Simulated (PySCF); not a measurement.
The bridging unit E of a benzo-fused heterole is swapped. All species are isolated molecules in the gas phase. Strings in code marks are SMILES.

The HOMO–LUMO gap from two functionals at the same geometries (PBE0-D3(BJ)/def2-SVP), both in PySCF: PBE-D3(BJ)/def2-TZVP and ωB97X-D3(BJ)/def2-TZVP. 

```json
[
 {"species": "E = O (`c1c2occc2ccc1`)", "PBE-D3(BJ)/def2-TZVP (eV)": "4.00"},
 {"species": "E = [Se] (`c1cccc2cc[se]c21`)", "PBE-D3(BJ)/def2-TZVP (eV)": "3.61"},
 {"species": "E = [NH] (`c1ccc2[nH]ccc2c1`)", "PBE-D3(BJ)/def2-TZVP (eV)": "3.82"},
 {"species": "E = S(=O)(=O) (`c1ccc2c(C=CS2(=O)=O)c1`)", "PBE-D3(BJ)/def2-TZVP (eV)": "3.30"},
 {"species": "E = C(=C) (`C=C1c2ccccc2C=C1`)", "PBE-D3(BJ)/def2-TZVP (eV)": "2.75"},
 {"species": "E = C(C)(C) (`CC1(C)C=Cc2ccccc21`)", "PBE-D3(BJ)/def2-TZVP (eV)": "3.71"}
]
```

Problem. What does ωB97X-D3(BJ)/def2-TZVP give for each?

Solution. 
- E = O (`c1c2occc2ccc1`): 9.87
- E = [Se] (`c1cccc2cc[se]c21`): 9.32
- E = [NH] (`c1ccc2[nH]ccc2c1`): 9.64
- E = S(=O)(=O) (`c1ccc2c(C=CS2(=O)=O)c1`): 9.30
- E = C(=C) (`C=C1c2ccccc2C=C1`): 8.55
- E = C(C)(C) (`CC1(C)C=Cc2ccccc21`): 9.60
Over these rows, drawn at random from the members with no instability flagged (it was tested for open shells, ions and some series alone), PBE minus ωB97X-D3(BJ): mean -5.85 eV, from -6.00 eV to -5.71 eV.
